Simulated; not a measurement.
A nudged elastic band was laid between two geometries of ClGeH3 + H2 (7 atoms, charge 0, multiplicity 1).

Method: RKS B3LYP-D4/def2-SVP.

```
movable images  : 5
climbing image  : yes
spring          : 5.0 eV/Å²
optimiser       : quadratic models (default)
start path      : through a guess of the saddle point
force threshold : 0.05 eV/Å
iteration limit : 60
end points      : relaxed
```

First end point:

```xyz
7
Properties=species:S:1:pos:R:3
Ge 0.488 0.000 -0.119
Cl 0.408 0.000 2.064
H 1.974 0.000 -0.517
H -0.224 1.271 -0.610
H -0.224 -1.271 -0.610
H -3.167 0.000 1.286
H -2.506 0.000 1.663
```

Last end point:

```xyz
7
Properties=species:S:1:pos:R:3
Ge -0.319 0.000 -0.559
Cl -0.380 0.000 3.460
H 0.938 0.000 0.325
H -0.349 1.260 -1.443
H -0.349 -1.260 -1.443
H -1.576 0.000 0.341
H -1.217 0.000 2.476
```

**Question.** Which bonds break or form, and what moves?

**Answer.** Bonds broken: Ge1–Cl2, H6–H7. Bonds formed: Ge1–H6, Cl2–H7. ClGeH3 + H2 becomes ClH + GeH4.

**Question.** Give the energies along the band, and the barrier.

**Answer.** The forces met the threshold. The highest image is number 4 of 0 to 6, 2.26 eV above the first end and 1.79 eV above the last; the last end lies 0.48 eV above the first. Neighbouring images differ by up to 1.5 eV, so the band resolves the path poorly. A vibrational analysis at the climbing image gives 2 clearly imaginary modes (1190i, 118i cm⁻¹): a point of higher order. A lower path may pass nearby, or the ends, which weren't checked, may share the extra mode. The orbitals stay closed-shell, which can raise the energy where a bond breaks towards radicals; this wasn't checked here.

| image | path coordinate (Å) | energy (eV) | Ge1–Cl2 (Å) | H6–H7 (Å) | Ge1–H6 (Å) |
| --- | --- | --- | --- | --- | --- |
| 0 | 0.00 | 0.00 | 2.18 | 0.76 | 3.92 |
| 1 | 0.67 | 0.01 | 2.19 | 0.76 | 3.31 |
| 2 | 1.35 | 0.20 | 2.20 | 0.76 | 2.71 |
| 3 | 2.02 | 1.04 | 2.33 | 0.78 | 2.20 |
| 4 | 2.69 | 2.26 | 2.71 | 0.95 | 1.82 |
| 5 | 3.61 | 0.79 | 3.32 | 1.48 | 1.56 |
| 6 | 4.52 | 0.48 | 4.02 | 2.16 | 1.55 |

**Question.** What is the geometry of the highest image?

**Answer.** 
```xyz
7
Properties=species:S:1:pos:R:3:forces:R:3
Ge -0.175 0.000 -0.119 0.01 0.00 -0.01
Cl -0.088 0.000 2.588 -0.01 0.00 -0.01
H 1.344 0.000 0.120 0.00 0.00 0.00
H -0.592 1.300 -0.830 0.00 0.00 0.00
H -0.592 -1.300 -0.830 0.00 0.00 0.00
H -1.800 0.000 0.698 0.00 0.00 0.01
H -1.348 0.000 1.532 0.00 0.00 0.00
```

Time of the run: 2.5 min on 1 thread of Arm Neoverse V1, with other jobs on the host, peak memory 0.17 GiB.
